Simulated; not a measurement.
The numbers below are computed, except where a source is named.
Species: S2+. Configuration: [He] 2s2 2p5 3s2 3p2 4p1 (not the ground configuration). Code: a radial shooting solver on a logarithmic mesh with Libxc functionals. Model: Dirac Kohn-Sham, PBE, spin-unpolarised, spherical densities, finite nucleus; open shells fill j = l - 1/2 first; Fermi nuclear charge, rms radius 3.2611 fm.

Unscreened Slater integrals over Kohn-Sham orbitals (hartree). Large and small components are both included. Empty in this configuration: 3p3/2.

\begin{tabular}{lr}
integral & value \\ \hline
F0(4p1/2,4p1/2) & 0.21950 \\
F0(4p1/2,3p1/2) & 0.27902 \\
G0(4p1/2,3p1/2) & 0.018594 \\
F0(4p1/2,3s1/2) & 0.28160 \\
G1(4p1/2,3s1/2) & 0.023707 \\
F0(4p1/2,2p3/2) & 0.31014 \\
G2(4p1/2,2p3/2) & 0.010079 \\
F0(4p1/2,3p3/2) & 0.27891 \\
G2(4p1/2,3p3/2) & 0.022599 \\
F0(3p1/2,3p1/2) & 0.57682 \\
F0(3p1/2,3s1/2) & 0.59747 \\
G1(3p1/2,3s1/2) & 0.40028 \\
F0(3p1/2,2p3/2) & 0.77906 \\
G2(3p1/2,2p3/2) & 0.060671 \\
F0(3p1/2,3p3/2) & 0.57592 \\
G2(3p1/2,3p3/2) & 0.29358 \\
F0(3s1/2,3s1/2) & 0.62075 \\
F0(3s1/2,2p3/2) & 0.82064 \\
G1(3s1/2,2p3/2) & 0.066524 \\
F0(3s1/2,3p3/2) & 0.59647 \\
G1(3s1/2,3p3/2) & 0.39949 \\
F0(2p3/2,2p3/2) & 2.1457 \\
F2(2p3/2,2p3/2) & 0.99952 \\
F0(2p3/2,3p3/2) & 0.77688 \\
F2(2p3/2,3p3/2) & 0.14762 \\
G0(2p3/2,3p3/2) & 0.059649 \\
G2(2p3/2,3p3/2) & 0.060685 \\
F0(3p3/2,3p3/2) & 0.57503 \\
F2(3p3/2,3p3/2) & 0.29319 \\
\end{tabular}

Timing: the run behind this needed 0.11 s of wall time on one thread (processor not recorded).
